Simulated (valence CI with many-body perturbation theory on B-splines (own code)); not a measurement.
**Level structure of Sg101+**

Computed by configuration interaction combined with many-body perturbation theory (CI+MBPT): three valence electrons over a frozen Dirac-Fock core [He], a basis of 11 s, 11 p, 10 d, 8 f, 5 g, 2 h functions for each j, with the one-electron correlation potential Σ1, the two-electron term Σ2, the three-electron term Σ3, Breit, model QED; selected CI, second order for the rest, scaled by the run's own slope (own B-spline code, finite nucleus).

The last digits are not significant, and no measured levels were compared; by estimate large intervals hold to a few tenths of a per cent, small ones and those within an open d or f shell to about a per cent.

Levels 46 to 90 of 195, with energies above the lowest level, (2s^2 2p1/2) J=1/2. "Leading %" is the weight of the configuration and term that name the level; weights of strongly mixed levels are sums over their largest components and can fall short, so below about 35 % the name and the second component can differ from the true leading terms, or belong to a minority configuration. In the jj column 3d3/2^4 stands for four electrons in 3d with j = 3/2. Lifetimes count E1, E2, E3, M1 and M2 decay at the calculated energies, and are blank where another channel may lead or the interval is too uncertain; long ones can be off by a factor of two.

```tsv
No.	Configuration	Term	J	E (Ry)	Leading %	g	Second component	Lifetime	Leading jj
46	2s2 4s	2S	1/2	2592.4	98	1.974		688 as	2s^2 4s (98 %)
47	2s2 4p	2P°	1/2	2596.4	85	0.662	12 % 2s 2p 3s 2P°	700 as	2s^2 4p1/2 (85 %)
48	2s 2p 3p	2D	5/2	2598.2	44	1.253	38 % 2s 2p 3p 4D	357 as	2s 2p3/2 3p1/2 (100 %)
49	2s 2p 3p	4P	3/2	2598.6	45	1.572	28 % 2s 2p 3p 4S	890 as	2s 2p3/2 3p1/2 (100 %)
50	2s 2p 3s	2P°	1/2	2598.7	77	0.784	14 % 2s2 4p 2P°	432 as	2s 2p3/2 3s (86 %)
51	2s 2p 3s	2P°	3/2	2599.8	83	1.340	17 % 2s 2p 3s 4P°	577 as	2s 2p3/2 3s (100 %)
52	2s 2p 3p	2P	1/2	2609.5	45	1.252	22 % 2s 2p 3p 2S	308 as	2s 2p3/2 3p1/2 (98 %)
53	2s 2p 3p	2D	3/2	2609.5	60	0.934	19 % 2s 2p 3p 2P	422 as	2s 2p3/2 3p1/2 (99 %)
54	2s 2p 4s	4P°	1/2	2615.7	80	2.239	18 % 2s 2p 4s 2P°	749 as	2s 2p1/2 4s (100 %)
55	2s 2p 4s	4P°	3/2	2618.4	56	1.469	43 % 2s 2p 4s 2P°	715 as	2s 2p1/2 4s (100 %)
56	2s 2p 4p	4D	1/2	2619.3	67	0.341	21 % 2s 2p 4p 2P	745 as	2s 2p1/2 4p1/2 (99 %)
57	2s 2p 4s	2P°	1/2	2619.7	91	0.698	9 % 2s 2p 4s 4P°	856 as	2s 2p1/2 4s (100 %)
58	2s 2p 4p	4D	3/2	2621.9	36	1.020	36 % 2s 2p 4p 2D	496 as	2s 2p1/2 4p1/2 (96 %)
59	2p2 3s	4P	3/2	2623.4	88	1.612	8 % 2p2 3s 2P	689 as	2p1/2 2p3/2 3s (100 %)
60	2s 2p 4p	4P	1/2	2623.7	33	1.590	18 % 2s 2p 4p 2P	601 as	2s 2p1/2 4p1/2 (83 %)
61	2p2 3s	2D	5/2	2624.3	66	1.254	34 % 2p2 3s 4P	633 as	2p1/2 2p3/2 3s (100 %)
62	2p2 3s	2P	1/2	2625.0	54	1.378	27 % 2p2 3s 4P	464 as	2p1/2 2p3/2 3s (81 %)
63	2p2 3s	2D	3/2	2625.5	61	0.903	34 % 2p2 3s 2P	420 as	2p1/2 2p3/2 3s (96 %)
64	2p2 3p	4P°	1/2	2630.8	50	1.704	28 % 2p2 3p 4D°	215 as	2p1/2 2p3/2 3p1/2 (100 %)
65	2p2 3p	4D°	3/2	2631.0	52	1.078	24 % 2p2 3p 2D°	213 as	2p1/2 2p3/2 3p1/2 (100 %)
66	2p2 3p	2F°	5/2	2631.4	51	0.987	30 % 2p2 3p 2D°	209 as	2p1/2 2p3/2 3p1/2 (100 %)
67	2p2 3p	2P°	3/2	2639.5	44	1.255	23 % 2p2 3p 2D°	212 as	2p1/2 2p3/2 3p1/2 (99 %)
68	2p2 4s	4P	1/2	2657.0	44	1.975	32 % 2p2 4s 2S	875 as	2p1/2^2 4s (98 %)
69	2p2 4p	2P°	1/2	2660.3	48	0.638	37 % 2p2 4p 4D°	415 as	2p1/2^2 4p1/2 (98 %)
70	2s2 4p	2P°	3/2	2672.6	98	1.315		4.34 fs	2s^2 4p3/2 (98 %)
71	2s2 4d	2D	3/2	2675.0	98	0.780		262 as	2s^2 4d3/2 (98 %)
72	2s2 4d	2D	5/2	2692.2	98	1.183		325 as	2s^2 4d5/2 (98 %)
73	2s2 4f	2F°	5/2	2693.2	98	0.839		609 as	2s^2 4f5/2 (98 %)
74	2s 2p 4p	4P	3/2	2695.8	31	1.366	26 % 2s 2p 4p 4D	1.95 fs	2s 2p1/2 4p3/2 (100 %)
75	2s 2p 4d	4F°	3/2	2697.8	57	0.687	16 % 2s 2p 4d 2D°	519 as	2s 2p1/2 4d3/2 (100 %)
76	2s 2p 4p	2D	5/2	2698.8	44	1.276	39 % 2s 2p 4p 4D	4.25 fs	2s 2p1/2 4p3/2 (100 %)
77	2s 2p 4p	2D	3/2	2698.9	40	1.237	27 % 2s 2p 4p 2P	1.15 fs	2s 2p1/2 4p3/2 (100 %)
78	2s 2p 4p	2P	1/2	2699.0	45	1.378	22 % 2s 2p 4p 2S	838 as	2s 2p1/2 4p3/2 (100 %)
79	2s 2p 4d	2F°	5/2	2700.6	39	0.958	35 % 2s 2p 4d 4F°	997 as	2s 2p1/2 4d3/2 (100 %)
80	2s2 4f	2F°	7/2	2701.1	98	1.126		649 as	2s^2 4f7/2 (98 %)
81	2s 2p 4d	2D°	3/2	2701.2	28	0.994	22 % 2s 2p 4d 2P°	259 as	2s 2p1/2 4d3/2 (100 %)
82	2s 2p 4d	4D°	1/2	2701.4	51	0.488	43 % 2s 2p 4d 2P°	213 as	2s 2p1/2 4d3/2 (100 %)
83	2s 2p 4d	4D°	5/2	2715.2	28	1.231	25 % 2s 2p 4d 4P°	330 as	2s 2p1/2 4d5/2 (100 %)
84	2s 2p 4f	4G	5/2	2716.0	42	0.843	19 % 2s 2p 4f 4F	612 as	2s 2p1/2 4f5/2 (100 %)
85	2s 2p 4d	2F°	7/2	2717.9	44	1.192	34 % 2s 2p 4d 4F°	339 as	2s 2p1/2 4d5/2 (100 %)
86	2s 2p 4d	2F°	5/2	2718.3	36	1.135	30 % 2s 2p 4d 2D°	329 as	2s 2p1/2 4d5/2 (100 %)
87	2s 2p 4d	2P°	3/2	2718.5	40	1.164	29 % 2s 2p 4d 2D°	324 as	2s 2p1/2 4d5/2 (100 %)
88	2s 2p 4f	2G	7/2	2718.9	42	0.947	31 % 2s 2p 4f 4G	625 as	2s 2p1/2 4f5/2 (100 %)
89	2s 2p 4f	4G	5/2	2719.0	32	0.878	31 % 2s 2p 4f 2F	607 as	2s 2p1/2 4f5/2 (100 %)
90	2s 2p 4f	4F	3/2	2719.1	45	0.687	44 % 2s 2p 4f 2D	596 as	2s 2p1/2 4f5/2 (100 %)
```

Run time: the run behind this took 1.8 min of wall time on one thread of Intel Xeon Platinum 8259CL (Skylake/Cascade Lake). The host was shared with other jobs.
